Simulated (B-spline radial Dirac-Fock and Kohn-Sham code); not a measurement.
Level of theory: Dirac-Fock ΔSCF + Breit + QED; a B-spline atomic structure program. Free atoms and ions in their tabulated ground configurations, energies from the vacuum level.

Question: Order these levels by binding energy, lowest first.
A. Cm⁺ 5d5/2
B. Ti⁵⁺ 3p
C. Cd⁴⁺ 4p1/2
D. Pt⁶⁺ 5p3/2
E. Th⁷⁺ 6p
F. Cd⁴⁺ 4s

Answer: E (98.41 eV), B (119.6 eV), A (135.9 eV), C (138.8 eV), D (145.5 eV), F (179.3 eV).

Values without a named source are computed, but for edge energies of neutral atoms, which are taken from tables.
